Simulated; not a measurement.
Reactions of C2H8Si2 (`C=C([SiH3])[SiH3]`).

Calculated with an electronic-structure code (gas phase, PBE0-D4/def2-TZVP geometries, no zero-point term in ΔE). CCSD(T)/CBS adds triple-zeta CCSD(T) − MP2 to the extrapolated MP2 energy (def2 sets, frozen cores). This one scheme is used for every species, atoms too. DFT in def2-TZVPP. B3LYP here is the variant with VWN-RPA as its local correlation; programs differ in this. No spin–orbit coupling; open shells (•) take unrestricted orbitals. Spin–orbit coupling would lower the free atoms: a little for C, Si. def2 core potentials past Kr. Bonds to Cd are less sure, by a few kJ/mol each and by 10 to 20 or more in all where they break to atoms, as the def2 sets lack core-valence functions. One conformer a species, not always the lowest.

```
                                                                       reaction  B3LYP-D4 (kcal/mol)  r2SCAN-D4 (kcal/mol)  PBE-D4 (kcal/mol)  MP2/CBS(def2) (kcal/mol)  CCSD(T)/CBS(def2) (kcal/mol)
         `C=C([SiH3])[SiH3]` + `[OH][Cd][F]` → `[F][Cd][O][SiH3]` + `C=C[SiH3]`                -23.6                 -23.3              -19.5                     -23.4                         -23.7
                                      `C=C([SiH3])[SiH3]` → 2 C• + 8 H• + 2 Si•                986.2                 984.4              986.0                     986.0                         985.5
      `C=C([SiH3])[SiH3]` + `OB(O)O[SiH3]` → `OB(O[SiH3])O[SiH3]` + `C=C[SiH3]`                -18.2                 -16.9              -14.2                     -16.8                         -17.2
                                       `C=C([SiH3])[SiH3]` → `C1[SiH2]C[SiH2]1`                -21.2                 -27.2              -26.7                     -27.4                         -24.3
`C=C([SiH3])[SiH3]` + `B[SiH](O)[SiH3]` → `B[SiH]([SiH3])O[SiH3]` + `C=C[SiH3]`                -24.6                 -23.3              -20.2                     -23.7                         -23.9
                              `C=C([SiH3])[SiH3]` + H₂S → `C=C([SiH3])S` + SiH₄                  8.6                   8.1                7.5                       9.3                           9.8
                            `C=C([SiH3])[SiH3]` + `BO` → `BOC(=C)[SiH3]` + SiH₄                 15.8                  15.9               15.5                      19.8                          18.0
                    `C=C([SiH3])[SiH3]` + `N=C=O` → `O=C=N[SiH3]` + `C=C[SiH3]`                -20.0                 -19.1              -16.7                     -20.0                         -19.5
                `C=C([SiH3])[SiH3]` + `C=C(O)F` → `C=C(F)O[SiH3]` + `C=C[SiH3]`                -19.6                 -18.8              -16.0                     -19.2                         -19.2
                                   `C=C([SiH3])[SiH3]` → `C=C[SiH3]` + `[SiH2]`                 56.3                  62.0               58.4                      62.7                          57.4
```

Largest T1 diagnostic: 0.018, for `N=C=O`.

Wall-clock times of runs on species here (3 to 14 atoms): PBE-D4/def2-TZVPP single point (19 runs), 0.2 to 4.1 s each on 2 to 4 threads, plus one NVIDIA H100 GPU for one of the runs; PBE0-D4/def2-TZVPP single point (19 runs), 0.25 to 5.5 s each on 2 to 4 threads, plus one NVIDIA H100 GPU for one of the runs; B3LYP-D4/def2-TZVPP single point (19 runs), 0.25 to 9.5 s each on 2 to 4 threads, plus one NVIDIA H100 GPU for one of the runs; PBE0-D4/def2-TZVP relaxation (19 runs), 0.6 s to 1.9 min each on 2 to 4 threads, plus one NVIDIA H100 GPU for one of the runs; CCSD(T)/def2-TZVPP single point (19 runs), 0.3 s to 11 min each on 2 to 4 threads, plus one NVIDIA H100 GPU for one of the runs; PBE0-D4/def2-TZVP vibrational analysis (14 runs), 0.9 s to 2.9 min each on 2 to 4 threads. They ran on various AMD EPYC, Arm Neoverse and Intel Xeon processors (where recorded). Some hosts and some GPUs were shared, so the times are rough. The program was a development build.
